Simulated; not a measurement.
CH3F3Ti⁺, that is TiMeF3 with one electron fewer. The state is a doublet with charge 1. Geometry r2SCAN-D4/def2-SVP; atoms count from 1.

```xyz
8

Ti   -0.563   -0.615    0.624
C     0.710    0.777   -0.787
H     1.282    1.236    0.035
H    -0.163    1.306   -1.200
H     1.155   -0.056   -1.355
F    -1.602   -1.477   -0.410
F    -1.385    0.438    1.675
F     0.566   -1.608    1.418
```

No other spin state of charge 1 was run.

(1) Estimate the Mulliken populations from the PBE0/def2-TZVP orbitals of the program.

(2) Where does the spin sit?

(3) And the Mayer bond orders between bonded heavy atoms (over 0.3)?

## Answers

(1) 
| atom | charge (e) | spin (α − β) | d electrons |
| --- | --- | --- | --- |
| Ti1 | 1.53 | 0.29 | 1.94 |
| C2 | -0.31 | 0.78 | – |
| H3 | 0.24 | -0.02 | – |
| H4 | 0.24 | -0.02 | – |
| H5 | 0.24 | -0.02 | – |
| F6 | -0.31 | -0.01 | – |
| F7 | -0.31 | -0.01 | – |
| F8 | -0.31 | -0.01 | – |
Mulliken values and Mayer orders depend strongly on the basis.

(2) Summed by element: Ti 0.29, C 0.78, H -0.06, F -0.02, of 1 unpaired in all. Largest on single atoms: C2 0.78, Ti1 0.29, H4 -0.02.

(3) Ti1–C2 0.51 (2.36 Å); Ti1–F6 1.13 (1.70 Å); Ti1–F7 1.13 (1.70 Å); Ti1–F8 1.13 (1.70 Å).
